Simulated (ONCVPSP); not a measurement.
# dysprosium (Dy): variants of one ONCV potential

Base potential:

ONCVPSP 4.0.1 input, shortened (lines: element, Z, core and valence counts, functional; n l f; lmax; l rc ep ncon nbas qcut; lloc lpopt rc5 dvloc0; l nproj debl; icmod fcfact rcfact), PBE, scalar-relativistic:

```
  Dy 66.00   10    4        4      upf
    1    0    2.00
    2    0    2.00
    2    1    6.00
    3    0    2.00
    3    1    6.00
    3    2   10.00
    4    0    2.00
    4    1    6.00
    4    2   10.00
    4    3    9.00
    5    0    2.00
    5    1    6.00
    5    2    1.00
    6    0    2.00
    2
    0    2.10    0.00    3    6    6.90
    1    2.00    0.00    4    8    7.60
    2    2.00    0.00    4    9    5.10
    2    5    2.00    0.00
    0    2    0.40
    1    2    3.80
    2    0    2.20
    2    0.35    0.60
```

All-electron outer shells of the reference configuration (PBE, scalar-relativistic, ld1.x):

```tsv
shell	level (eV)	outermost node (bohr)	outermost maximum (bohr)
5s	-52.83	0.63	1.14
5p	-28.51	0.67	1.30
4f	-9.19	–	0.53
6s	-4.26	1.54	3.31
5d	-2.31	0.76	1.91
```

Cutoffs, loose and tight: the cutoffs (Ha) at which the residual kinetic energy of the hardest occupied pseudo-wave falls to 1 and 0.1 mHa per electron. They do not see the model core or the augmentation charge, which bear on the density cutoff. Test errors are all-electron minus pseudo excitation energies from the reference, over the configurations 5s2 5p6 5d1 6s1; 5s2 5p6 5d1 6s0; 5s2 5p6 5d0 6s0; 5s2 5p6 5d1 6s0 6p2. A dash means not determined; rows that change the core or the reference have their own tests. The largest error is taken over the tests solved by every variant that gives reliable tests at all: 5s2 5p6 5d1 6s0; 5s2 5p6 5d1 6s0 6p2; 5s2 5p6 5d1 6s1.

| change | outcome | cutoff, loose | cutoff, tight | bound ghosts | GHOST(+) flags above zero | largest test error (meV) |
| --- | --- | --- | --- | --- | --- | --- |
| base | generated | 17 Ha | 21 Ha | none | none | +15 |
| p: ncon 3, nbas 7 | generated | 17 Ha | 21 Ha | none | none | +15 |
| core [Kr] 4d10, valence charge 20; reference 4f10 5s2 5p6 6s2; waves now 5s+6s: rc 0.45 bohr, ncon 4, nbas 8, qcut 25.1 1/bohr, 3 projectors, debl 2.7 Ha; 5p: rc 2.50 bohr, ncon 3, nbas 6, qcut 4.9 1/bohr, 1 projector; d scattering state at 0.19 Ha: rc 2.60 bohr, ncon 4, nbas 7, qcut 3.5 1/bohr, 2 projectors, debl 0.5 Ha; 4f: rc 1.30 bohr, ncon 4, nbas 8, qcut 11.7 1/bohr, 2 projectors, debl 2.5 Ha; local potential polynomial inside 0.35 bohr (lpopt 1, dvloc0 0 Ha) | failed: sratom123: lschfb convergence ERROR n,l,iter= 4 3 4 | – | – | – | – | – |

Q: What comes out with this change to the base: p: qcut 11.1?

A: outcome: failed: ERROR pspot: first pseudo wave function has node, program will stop. Cause: the optimised pseudo-wave of the first projector has a node, so the radial equation cannot be inverted for a potential.
